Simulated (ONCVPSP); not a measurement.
**What the settings do to the ONCV potential of francium**

Base potential:

Fr, optimised norm-conserving Vanderbilt (ONCV), made with ONCVPSP 4.0.1 (PW91, scalar-relativistic). Core [Xe] 4f14 5d10, reference 6s2 6p6 7s0.5 7p0.5. Waves: 6s+7s: rc 3.30 bohr, ncon 3, nbas 7, qcut 4.2 1/bohr, 2 projectors; 6p+7p: rc 3.90 bohr, ncon 4, nbas 7, qcut 2.9 1/bohr, 2 projectors; d scattering state at 0.24 Ha: rc 3.70 bohr, ncon 3, nbas 7, qcut 2.2 1/bohr, 3 projectors, debl 2.9 Ha. Local part: polynomial inside 2.55 bohr (lpopt 5, dvloc0 6 Ha). Core correction: none.

In the d channel the program set the typed energies aside and used 0.050, 2.950, 5.850 Ha.

Cutoffs, loose and tight: the cutoffs (Ha) at which the residual kinetic energy of the hardest occupied pseudo-wave falls to 1 and 0.1 mHa per electron. They do not see the model core or the augmentation charge, which bear on the density cutoff. Test errors are all-electron minus pseudo excitation energies from the reference, over the configurations 6s2 6p6 7s1 7p0; 6s2 6p6 7s0 7p0; 6s2 6p6 7s0.5 7p0; 6s1 6p6 7s1 7p0. A dash means not determined; rows that change the core or the reference have their own tests.

For the base: The cutoffs count occupied waves only; projector 3 of the d channel, the hardest unoccupied one, needs 62 Ha at the loose tolerance.

A true bound ghost makes a file unfit for plane-wave use even where its test errors are small: the radial tests pick states by their node count and pass the ghost by.

```tsv
change	outcome	cutoff, loose	cutoff, tight	bound ghosts	GHOST(+) flags above zero	largest test error (meV)
base	generated, projector energies reset by the program	4.3 Ha	5.8 Ha	d	d	-176
p: rc 3.18	generated, projector energies reset by the program	4.3 Ha	5.8 Ha	d	d	-185
p: rc 3.36	generated, projector energies reset by the program	4.3 Ha	5.8 Ha	d	d	-178
p: rc 3.8	generated, projector energies reset by the program	4.3 Ha	5.8 Ha	d	d	-174
p: rc 4.16	generated, projector energies reset by the program	4.3 Ha	5.8 Ha	d	d	-184
p: rc 4.52	generated, projector energies reset by the program	4.3 Ha	5.8 Ha	d	d	-193
p: rc 4.86	generated, projector energies reset by the program	4.3 Ha	5.8 Ha	d	d	-201
p: rc 5.4	generated, projector energies reset by the program	4.3 Ha	5.8 Ha	d	d	-207
p: rc 5.66	generated, projector energies reset by the program	4.3 Ha	5.8 Ha	d	d	-205
```

Q: What comes out with this change to the base: p: rc 2.82?

A: outcome: generated, projector energies reset by the program; cutoff, loose: 4.3 Ha; cutoff, tight: 15 Ha; bound ghosts: d; GHOST(+) flags above zero: d; largest test error (meV): -200.

Reading the sweep of the p radius (base included, trends over the rows without a ghost): Bound ghosts are found at 2.82, 3.18, 3.36, 3.8, 3.9, 4.16, 4.52, 4.86, 5.4, 5.66 bohr. Every judged row has one, so this setting neither creates nor removes them.

Cost: 10 timed runs behind this took 7.5 to 8.6 s of wall time each (median 8 s), on one thread (processor not recorded).
